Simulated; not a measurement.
Z-matrix (Å, degrees):
```
N
H 1 1.0093
H 1 1.0093 2 113.76
C 1 1.3390 2 115.60 3 137.25
N 4 1.1548 2 153.69 1 -174.72
```
Charge +1, spin multiplicity 2. The unrestricted HF reference is spin-contaminated, with ⟨S²⟩ = 0.94.

Computed with frozen-core CCSD(T)/cc-pVQZ // B3LYP-D3(BJ)/def2-TZVP. The geometry is that of the parent before the electron was removed.

```json
{
 "HF energy": "-147.62527 Ha",
 "MP2 correlation energy": "-0.51649 Ha"
}
```

Estimate the CCSD correlation energy, the (T) correction, the total energy and the T1 diagnostic.


- CCSD correlation energy: -0.54263 Ha
- (T) correction: -0.02677 Ha
- CCSD(T) total energy: -148.19467 Ha
- T1 diagnostic: 0.034
